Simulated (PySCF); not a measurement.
Nuclear repulsion and electron count by hand

System: CHN, charge +1, doublet, geometry from GFN2-xTB (a state made from the parent by changing its charge; the spin is typed, not shown lowest). Level: PySCF with HF/6-31G**. Sums are taken with unrounded values, so a last digit can differ.

Coordinates (Å):

```
atom        x        y         z
----  -------  -------  --------
C1    0.00000  0.00000  -0.48313
N2    0.00000  0.00000   0.64167
H3    0.00000  0.00000  -1.59288
```

Work out the nuclear repulsion energy and the numbers of alpha and beta electrons.

In atomic units each pair adds Z_i Z_j / r_ij, with r in bohr (1 bohr = 0.529177 Å).
| pair | r (Å) | r (bohr) | Z_i Z_j | term (Eh) |
|---|---|---|---|---|
| C1-N2 | 1.1248 | 2.1256 | 42 | 19.7595 |
| C1-H3 | 1.1097 | 2.0971 | 6 | 2.8611 |
| N2-H3 | 2.2345 | 4.2227 | 7 | 1.6577 |
The sum is 24.2782 Eh; PySCF gives 24.2782 Eh. The atomic numbers add up to 14, so at charge +1 there are 13 electrons; multiplicity 2 means 1 unpaired, so 7 alpha and 6 beta.
